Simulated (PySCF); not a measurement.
How the electrostatic solvation energy scales with the dielectric constant

System: C2H3O (SMILES C=C=[OH+]), charge +1, singlet, geometry from GFN2-xTB. Level: M062X/def2-SVP (PySCF). Sums are taken with unrounded values, so a last digit can differ.

IEF-PCM at a fixed geometry gives E(solvent) - E(gas) = -68.59 kcal/mol in acetonitrile (ε = 35.688). Other solvents: 2-propanol (ε = 19.264), chloroform (ε = 4.7113), toluene (ε = 2.3741).

### Question
Estimate the other solvents by scaling with f(ε) = 1 - 1/ε (Born, for a charge).

### Answer
f = 0.9720 for acetonitrile; each estimate is -68.59 × f(ε)/0.9720.
| solvent | f(ε) | estimate (kcal/mol) | IEF-PCM run (kcal/mol) |
|---|---|---|---|
| 2-propanol | 0.9481 | -66.91 | -66.86 |
| chloroform | 0.7877 | -55.59 | -55.29 |
| toluene | 0.5788 | -40.85 | -40.41 |
A sphere with this energy has the Born radius q²f/(2|ΔE|) = 2.35 Å. Cavity and dispersion terms are in neither column.
